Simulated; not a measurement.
Reaction: H4SiO (SMILES O[SiH3]) → H3SiO (SMILES [O][SiH3], doublet) + H (doublet) (the H-O bond breaks)
Each species at its own B3LYP-D3(BJ)/def2-TZVP minimum.

Total energies in hartree. Open shells are spin-unrestricted; no spin-orbit coupling. Cores are frozen in correlated methods. No relativity. For partners of very few electrons the exact lower level stands in for a higher one.

| species | HF/cc-pV(T+d)Z | CCSD(T)/cc-pV(T+d)Z | HF/cc-pV(Q+d)Z | CCSD(T)/cc-pV(Q+d)Z | CCSDT(Q)/cc-pV(T+d)Z |
|---|---|---|---|---|---|
| 1: H4SiO (hydroxysilane, SMILES O[SiH3]) | -366.21113 | -366.62438 | -366.22217 | -366.66282 | -366.62543 |
| 2: H3SiO (SMILES [O][SiH3], doublet) | -365.56711 | -365.92715 | -365.57757 | -365.96269 | -365.92871 |
| 3: H (doublet) | -0.49981 | -0.49981 | -0.49995 | -0.49995 | -0.49981 |

Question: Work out the bond dissociation energy (0 K, harmonic B3LYP-D3(BJ) zero-point energies) in kcal/mol: take Hartree-Fock from cc-pV(Q+d)Z, extrapolate the CCSD(T) correlation energy as X^-3 (X = 3, 4), and add CCSDT(Q) - CCSD(T) in cc-pV(T+d)Z. The further terms named in the bracket sum to -0.01263 hartree. 1 hartree = 627.51 kcal/mol.

Answer: 
Species 1: correlation (64·(-0.44065) - 27·(-0.41325))/37 = -0.46064; step -0.00105; E1 = -366.22217 + (-0.46064) + (-0.00105) = -366.68386
Species 2: correlation (64·(-0.38512) - 27·(-0.36004))/37 = -0.40342; step -0.00156; E2 = -365.57757 + (-0.40342) + (-0.00156) = -365.98255
Species 3: correlation (64·(0.00000) - 27·(0.00000))/37 = 0.00000; step +0.00000; E3 = -0.49995 + (0.00000) + (+0.00000) = -0.49995
-1·E1 +1·E2 +1·E3 -0.01263 = 0.18873 hartree = 118.4 kcal/mol.
